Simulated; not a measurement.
Results of a calculation; reference values are marked as such.
Species: Pm. Configuration: [Xe] 4f5 6s2.

Level of theory: scalar-relativistic Kohn-Sham, LDA (Slater exchange, Perdew-Wang correlation), spin-unpolarised, spherical densities, point nucleus (a radial shooting solver on a logarithmic mesh with Libxc functionals).

Energy parts (Ry):
total: -20027.0328
kinetic: 21356.9708
electron-nucleus: -48710.8837
Hartree: 7769.9823
exchange-correlation: -443.1022

Orbitals (lengths in bohr, moments of r in powers of bohr; r(90%) holds 90 % of the orbital's charge):
orbital  occ.  eigenvalue (Ry)      <r^2>      <r^4>  r(90%)      <r>
1s          2        -3305.982  0.0007326  1.420e-06  0.0419  0.02320
2s          2        -537.5885    0.01157  0.0002300   0.153  0.09903
2p          6        -480.3006   0.009267  0.0001698   0.142  0.08713
3s          2        -117.1906    0.07773   0.009125   0.383   0.2608
3p          6        -99.20194    0.07775   0.009527   0.388   0.2590
3d         10        -74.48825    0.06573   0.007728   0.369   0.2363
4s          2        -23.26511     0.3972     0.2298   0.853   0.5932
4p          6        -17.35797     0.4489     0.3021   0.914   0.6282
4d         10         -9.01389     0.5507     0.4962    1.04   0.6887
5s          2         -3.08634      2.332      8.117    2.08    1.439
5p          6         -1.67254      3.275      16.94    2.50    1.696
6s          2         -0.27036      21.17      706.7    6.38    4.317
4f          5         -0.17246      1.623      11.31    1.89    1.067

The highest occupied level is 4f at -2.346 eV. The density falls to 0.001 e/bohr^3 at r = 5.29 bohr. Summed over all electrons, <r^2> = 85.13 bohr^2, which gives a Langevin (diamagnetic) susceptibility term of -67.4 x 10^-6 cm^3/mol.

Run time: the run behind this took 0.14 s on one thread (processor not recorded).
